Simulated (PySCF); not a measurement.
Mean harmonic wavenumber (cm⁻¹) of eight compounds of closed-shell metals: PBE-D3(BJ) beside PBE0-D3(BJ), computed with PySCF for isolated molecules in the bases named; differences from unrounded values. The eight are the first of their class met in an unordered collection, after screening for sound electronic states; none was chosen by its value. Each level has its own optimised geometry.

```tsv
molecule	basis	PBE0-D3(BJ)
C₂H₅ClZn, SMILES [CH2](C)[Zn][Cl]	def2-SVP	1377
Ga(H)2(OH)(MeCN) (C2H6GaNO), SMILES CC#N.[OH][GaH2] (of its parts, which are bonded in the computed structure), neutral, multiplicity 1	def2-SVP	1204
Al(AsH2)(OH)2 (AlAsH4O2), SMILES [OH][Al]([OH])[AsH2]	def2-SVP	1048
Ga(H)(Cl)2(NH3) (Cl₂GaH₄N), SMILES N.[Cl][GaH][Cl] (of its parts, which are bonded in the computed structure), neutral, multiplicity 1	def2-SVP	1185
Zn(F)(GeH3) (FGeH3Zn), SMILES [F][Zn][GeH3]	def2-SVP	918
Ga(H)2(OH)(AsH3) (AsGaH6O), SMILES [AsH3].[OH][GaH2] (of its parts, which are bonded in the computed structure), neutral, multiplicity 1	def2-SVP	1074
Al(Cl)2(Me)(NH3) (CH6AlCl2N), SMILES N.[CH3][Al]([Cl])[Cl] (of its parts, which are bonded in the computed structure), neutral, multiplicity 1	def2-SVP	1267
C₂H₆FGa, SMILES C[CH2][GaH][F]	def2-SVP	1343
```

Estimate the PBE-D3(BJ) values and say how PBE-D3(BJ) differs from PBE0-D3(BJ) over the set. (Estimate from the structure and the level; the computed values follow.)


```tsv
molecule	PBE-D3(BJ)	difference
C₂H₅ClZn, SMILES [CH2](C)[Zn][Cl]	1337	-41
Ga(H)2(OH)(MeCN) (C2H6GaNO), SMILES CC#N.[OH][GaH2] (of its parts, which are bonded in the computed structure), neutral, multiplicity 1	1161	-44
Al(AsH2)(OH)2 (AlAsH4O2), SMILES [OH][Al]([OH])[AsH2]	1007	-40
Ga(H)(Cl)2(NH3) (Cl₂GaH₄N), SMILES N.[Cl][GaH][Cl] (of its parts, which are bonded in the computed structure), neutral, multiplicity 1	1142	-43
Zn(F)(GeH3) (FGeH3Zn), SMILES [F][Zn][GeH3]	887	-31
Ga(H)2(OH)(AsH3) (AsGaH6O), SMILES [AsH3].[OH][GaH2] (of its parts, which are bonded in the computed structure), neutral, multiplicity 1	1034	-41
Al(Cl)2(Me)(NH3) (CH6AlCl2N), SMILES N.[CH3][Al]([Cl])[Cl] (of its parts, which are bonded in the computed structure), neutral, multiplicity 1	1227	-40
C₂H₆FGa, SMILES C[CH2][GaH][F]	1299	-44
```
PBE-D3(BJ) lies below PBE0-D3(BJ) in 8 and above it in 0 of the eight; the mean signed difference is -40 and the largest -44 cm⁻¹.
